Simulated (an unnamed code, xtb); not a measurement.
One start, two levels: [AlCl4]−, start shape: seesaw.

```xyz
5

Al     0.3785    -0.2306     0.0494
Cl     1.0676     1.2301     1.5869
Cl    -0.3106    -1.6913    -1.4881
Cl     0.2608     1.4099    -1.4564
Cl    -1.3964    -0.7181     1.3081
```
Charge -1, spin multiplicity 1.

With GFN2-xTB as run in xtb the first stationary point (minimum) lies 31.9 kcal/mol below the start; the intended bonds are there, in a shape that is tetrahedral; point group Td.

### Question
What does PBE0/def2-TZVPD, restricted in the unnamed code give from the same start?

### Answer
The same connectivity: the first stationary point (minimum) lies 46.4 kcal/mol below the start; the intended bonds are there, in a shape that is tetrahedral; point group Td.
Bond lengths (Å): Al1–Cl2 2.157, Al1–Cl3 2.157, Al1–Cl4 2.157, Al1–Cl5 2.157; angles (°): Cl2–Al1–Cl3 109.5, Cl2–Al1–Cl4 109.5, Cl2–Al1–Cl5 109.5, Cl3–Al1–Cl4 109.5, Cl3–Al1–Cl5 109.5, Cl4–Al1–Cl5 109.5.  Bonds are judged by distance (1.2 times the sum of covalent radii, 1.32 for bridging hydrogen, 1.5 where pieces are held stiffly; atoms across a flat four-ring of two O, N, S or halogen bridges, and doubly bridged s-block atoms, are not joined).
